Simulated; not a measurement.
A set of 12 reactions (group exchange), with CCSD(T)/CBS values in kJ/mol:

```csv
reaction,ΔE
`CC1N[SiH2]1` + `C[S][SnH3]` → `CC[S][SnH3]` + `C1N[SiH2]1`,3.1
`C[SiH]([SiH3])BN` + `O[SiH2]CCl` → `O[SiH]([SiH3])CCl` + `C[SiH2]BN`,10.8
`P[PH][GaH2]` + `C[SiH2]N` → `C[SiH](N)[GaH2]` + `PP`,48.9
`BO[Si](C)(F)S` + SiH₄ → `C[Si](F)([SiH3])S` + `BO`,108.8
`BC(F)CCl` + `CC(C)=CCl` → `B/C(C)=C/Cl` + `CC(F)CCl`,-49.1
`CB(F)CCl` + `C#[C][GeH3]` → `C#[C][GeH2][CH2]Cl` + `CBF`,21.4
`BCBF` + `C1C[SiH2]1` → `BC[SiH]1CC1` + `BF`,6.6
`C[N]([AlH2])[AlH2]` + `O[SiH3]` → `O[SiH2][AlH2]` + `C[NH][AlH2]`,95.5
`CNC[SiH2]Cl` + `Cl[SiH2][SnH3]` → `[CH3][SnH2][SiH2]Cl` + `NC[SiH2]Cl`,-65.0
`C[Si]1([SeH])CO1` + `COCF` → `COC(F)[SeH]` + `C[SiH]1CO1`,128.7
`CC1=CC1F` + `F[SiH2]N[SiH3]` → `C[SiH2]N[SiH2]F` + `FC1C=C1`,-23.5
`C[Si](O)(F)[SiH3]` + `CC(F)CCl` → `C[SiH](O)[SiH3]` + `CC(F)(F)CCl`,198.4
```

Gas-phase electronic energies from the program, PBE0-D4/def2-TZVP geometries. CCSD(T)/CBS is the MP2 limit (def2-TZVPP, def2-QZVPP) plus CCSD(T) − MP2 in def2-TZVPP, frozen cores. This one scheme is used for every species. DFT in def2-TZVPP. B3LYP here is the variant with VWN-RPA as its local correlation; programs differ in this. def2 core potentials past Kr. For Ga, Ge, Se, Sn outer-core shells are correlated without core-valence functions, which leaves a few kJ/mol of doubt a bond. Scalar relativity is left out up to krypton. Each species was taken in one conformer, which may not be the lowest.

**Question.** Give the mean, mean absolute and largest difference (level minus CCSD(T)/CBS, kJ/mol) for: PBE-D4, r2SCAN-D4, ωB97X-V, ωB97M-V, B2PLYP, PBE0, B3LYP, HF/def2-TZVPP, MP2/def2-TZVPP, SCS-MP2/def2-TZVPP, HF/def2-QZVPP, MP2/def2-QZVPP, HF/CBS(def2), MP2/CBS(def2). (Best estimate.)

**Answer.** Computed: 
```csv
level,mean,mean absolute,largest
PBE-D4,-4.8,8.5,-28.4
r2SCAN-D4,-0.2,3.9,-10.8
ωB97X-V,-0.5,5.3,-12.3
ωB97M-V,0.3,3.7,-8.9
B2PLYP,0.8,3.2,-6.6
PBE0,-2.2,7.1,-18.4
B3LYP,-0.3,6.4,-14.5
HF/def2-TZVPP,5.2,9.4,27.1
MP2/def2-TZVPP,1.8,3.9,12.9
SCS-MP2/def2-TZVPP,1.8,3.3,10.7
HF/def2-QZVPP,5.7,9.2,29.2
MP2/def2-QZVPP,2.0,4.7,12.6
HF/CBS(def2),5.8,9.2,29.5
MP2/CBS(def2),1.9,5.1,11.4
```

The largest T1 diagnostic in the set is 0.014, for `P[PH][GaH2]` (customary mark 0.02).

CCSD(T)/CBS is a level of theory with its own doubt, and the functionals carry their triple-zeta basis error, so these figures describe this set and don't rank the functionals.

Wall times of runs on species here (4 to 15 atoms): PBE-D4/def2-TZVPP single point (47 runs), 0.4 to 14 s each on 2 to 4 threads, plus one NVIDIA H100 GPU for one of the runs; wB97X-V/def2-TZVPP single point (47 runs), 0.95 to 32 s each on 2 to 4 threads, plus one NVIDIA H100 GPU for one of the runs; MP2/def2-QZVPP single point (41 runs), 3.5 to 67 s each on 2 to 4 threads, plus one NVIDIA H100 GPU for one of the runs; PBE0-D4/def2-TZVP vibrational analysis (31 runs), 2.1 s to 4.2 min each on 2 to 4 threads, plus one NVIDIA H100 GPU for one of the runs. They ran on various AMD EPYC, Arm Neoverse and Intel Xeon processors (where recorded). Some hosts and some GPUs were shared, so the times are rough. The program was a development build.
